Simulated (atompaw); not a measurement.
## PBE PAW (atompaw) dataset for Cl (Z = 17), scalar-relativistic all-electron reference.

atompaw 4.2.0.5 was run on this input:

```
Cl 17
GGA-PBE scalarrelativistic loggrid 1500 logderivrange -4 5 226
3 3 0 0 0 0
3 1 5
0 0 0
c
c
v
c
v
1
1.30 1.05 1.05 0.65
y
-1.15
n
y
-0.3
n
modrrkj vanderbiltortho sinc
2 0 troulliermartins
1.30
1.30
1.30
1.30
PWSCFOUT
UPFDX 0.0125d0 UPFXMIN -7.d0 UPFZMESH 17.d0
END
```

Command:

```bash
atompaw < Cl.input > Cl.log
```

The program printed (summary file):

```
[... start of the log left out ...]
   3  1      5.0000000E+00 -6.3173377E-01

 Total energy
   Total                    :     -922.86664883139144
   Valence                  :      -79.19778849909132

 PAW parameters:
       lmax =            1
         rc =    1.3091970412564662
        irc =          988
   rc_shape =    1.0538701728665527
    rc_vloc =    1.0538701728665527
    rc_core =   0.65069546275375467
   Vloc: Norm-conserving Troullier-Martins with l= 2;e=   0.0000E+00
   Projector type: modified RKKJ projectors + Vanderbilt ortho.
   Sinc^2 compensation charge shape zeroed at   1.0539E+00

 Number of basis functions     4
 No.   n  nodes  l      Energy         Cp coeff         Occ
  1    3    2    0   -0.1520835E+01 -0.1064623E-01  0.2000000E+01
  2  999    3    0   -0.1150000E+01  0.4489426E+01  0.0000000E+00
  3    3    1    1   -0.6317338E+00 -0.1259868E+01  0.5000000E+01
  4  999    2    1   -0.3000000E+00  0.7943237E+00  0.0000000E+00

 Eigenvalues of overlap operator (in the basis of projectors):
    1       -9.64077407E-01
    2       -6.18858255E-02
    3        7.42641499E+00
    4        3.85988507E+03

The overlap operator has at least one negative eigenvalue!
It might be not positive definite...
Program is stopping.
This probably means that your projectors are too similar
or that your PAW basis is incomplete.
Advice: try to change your input parameters (f.i. : reference energies).
```

The run stopped because the overlap operator built from these waves and projectors is not positive definite.

The run took about 0.62 s on one core of a shared server CPU.
